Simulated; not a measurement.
The structure below was handed to an optimiser as a first guess. InHF, start shape: linear.

```xyz
3

In     0.0000     0.0000     0.0849
H      0.0000     0.0000     1.7790
F      0.0000     0.0000    -1.8639
```
Charge 0, spin multiplicity 2.

Question: Does this structure survive relaxation with PBE/def2-TZVP with def2 ECPs, unrestricted, and what comes out?

Answer: After 5 energy evaluations the energy has fallen by 7.58 kcal/mol and the intended bonds are there, in a shape that is linear. The end point (C∞v): saddle of order 2, 409i, 409i cm⁻¹. The lowest imaginary mode moves mainly H2. The symmetry of the start probably held the run here.
Pushed off the saddle, the structure relaxes by a further 12.4 kcal/mol and now the bonds are those of the previous point, in a shape that is bent, 114° (now against before: H–In 1.81 against 2.02 Å; the bond angle smaller by 66°). The end point (Cs): minimum.

Final distances In1–H2 1.808 Å, In1–F3 1.999 Å; angles at In1 114°.

At the end point <S²> = 0.75. Spin–orbit coupling is left out, which matters for heavy atoms. Bonds are judged by distance (1.2 times the sum of covalent radii, 1.32 for bridging hydrogen, 1.5 where pieces are held stiffly; atoms across a flat four-ring of two O, N, S or halogen bridges, and doubly bridged s-block atoms, are not joined).
